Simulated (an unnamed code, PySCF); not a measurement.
Al(H)(OMe)(SMe) (C₂H₇AlOS), SMILES C[O][AlH][S]C. Atoms are numbered in the order given.

```xyz
12

Al    -0.4346    -0.2067     0.8418
H     -1.1938    -0.4905     2.1939
O      1.1971    -0.6208     0.6091
C      2.2309    -1.2209     1.3329
H      1.9113    -1.5479     2.3408
H      2.6131    -2.1080     0.7971
H      3.0741    -0.5185     1.4590
S     -1.4180     0.7379    -0.8346
C     -0.0601     0.7894    -2.0637
H      0.8613     0.3499    -1.6593
H      0.1256     1.8360    -2.3418
H     -0.3704     0.2304    -2.9571
```

Geometry optimised at ωB97X-D3(BJ)/def2-SVP. The structure was generated by enumeration; whether it is a known compound was not checked. The values are those of a single conformer.

Two levels are set side by side: PBE-D3(BJ)/def2-SVP (unnamed code) and ωB97X-D3(BJ)/def2-SVP (PySCF). Each level has its own optimised geometry; the coordinates shown are those of the second. Frequencies come from the Hessian of PySCF at each geometry. Differences are taken from unrounded values.

```
quantity                            ωB97X-D3(BJ)
----------------------------------  ------------
mean bond length (Å)                       1.389
bond Al1–O3 (Å)                            1.699
bond Al1–S8 (Å)                            2.161
bond O3–C4 (Å)                             1.397
bond S8–C9 (Å)                             1.832
bond Al1–H2 (Å)                            1.576
bond C4–H5 (Å)                             1.107
bond C4–H6 (Å)                             1.105
bond C4–H7 (Å)                             1.105
bond C9–H10 (Å)                            1.098
bond C9–H11 (Å)                            1.099
bond C9–H12 (Å)                            1.099
highest harmonic wavenumber (cm⁻¹)          3209
mean harmonic wavenumber (cm⁻¹)             1306
zero-point energy (kcal/mol)               56.02
```

### Question
What does PBE-D3(BJ) give, and how far is it from ωB97X-D3(BJ)? (An estimate is asked for; the answer gives what the named calculation found.)

### Answer

| quantity | PBE-D3(BJ) | PBE-D3(BJ) minus ωB97X-D3(BJ) |
|---|---|---|
| mean bond length (Å) | 1.400 | 0.011 |
| bond Al1–O3 (Å) | 1.717 | 0.018 |
| bond Al1–S8 (Å) | 2.184 | 0.023 |
| bond O3–C4 (Å) | 1.402 | 0.004 |
| bond S8–C9 (Å) | 1.849 | 0.017 |
| bond Al1–H2 (Å) | 1.591 | 0.014 |
| bond C4–H5 (Å) | 1.116 | 0.009 |
| bond C4–H6 (Å) | 1.114 | 0.009 |
| bond C4–H7 (Å) | 1.114 | 0.009 |
| bond C9–H10 (Å) | 1.106 | 0.008 |
| bond C9–H11 (Å) | 1.106 | 0.008 |
| bond C9–H12 (Å) | 1.106 | 0.008 |
| highest harmonic wavenumber (cm⁻¹) | 3104 | -104 |
| mean harmonic wavenumber (cm⁻¹) | 1251 | -55 |
| zero-point energy (kcal/mol) | 53.65 | -2.37 |

GGA bonds tend to be longer and softer than those of functionals with exact exchange. Differences between two approximate levels are no errors against the true value.
